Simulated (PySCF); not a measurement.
```xyz
6

N      0.6397    -0.2205     0.5274
Si    -0.5833     0.2009    -0.4809
H      1.4482     0.3648     0.7083
H     -1.6852    -0.7464    -0.6430
H      0.6723    -1.0954     1.0400
H     -0.4917     1.4968    -1.1519
```

Charge 1, multiplicity 1.

**Question.** Give the Mulliken and meta-Löwdin atomic charges from PySCF with B3LYP-D3(BJ)/def2-TZVP.

**Answer.** 
| atom | Mulliken (e) | meta-Löwdin (e) |
|---|---|---|
| N1 | -0.44 | -0.59 |
| Si2 | 0.60 | 0.98 |
| H3 | 0.31 | 0.30 |
| H4 | 0.11 | 0.00 |
| H5 | 0.31 | 0.30 |
| H6 | 0.11 | 0.00 |
